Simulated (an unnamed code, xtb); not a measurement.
One start, two levels: SiCl2(OH)2, start shape: square pyramidal with the centre at the apex.

```xyz
7

Si    -0.0566     0.6726     0.4635
Cl    -0.4414     1.5135    -1.4848
Cl    -2.1943     0.4123     0.3470
O     -0.2049    -1.0184     1.0381
H     -0.5047    -1.6538     0.3693
O      1.2517    -0.1034    -0.4841
H      2.1500     0.1770    -0.2488
```
Charge 0, spin multiplicity 1.

With GFN2-xTB as run in xtb the first stationary point (minimum) lies 5.18 eV below the start; the intended bonds are there, in a shape that is tetrahedral; point group C1.

What does B3LYP (VWN5)-D3(BJ)/def2-TZVP, restricted (unnamed code) give from the same start?

The same connectivity: the first stationary point (minimum) lies 7.14 eV below the start; the intended bonds are there, in a shape that is tetrahedral; point group C1.
Distances (Å): Si1–Cl2 2.056, Si1–Cl3 2.037, Si1–O4 1.619, Si1–O6 1.626, O4–H5 0.962, O6–H7 0.961; angles (°): Cl2–Si1–Cl3 108.1, Cl2–Si1–O4 111.8, Cl2–Si1–O6 109.0, Cl3–Si1–O4 106.7, Cl3–Si1–O6 112.2, O4–Si1–O6 109.0, Si1–O4–H5 118.3, Si1–O6–H7 119.0.  Bonds are judged by distance (1.2 times the sum of covalent radii, 1.32 for bridging hydrogen, 1.5 where pieces are held stiffly; atoms across a flat four-ring of two O, N, S or halogen bridges, and doubly bridged s-block atoms, are not joined).
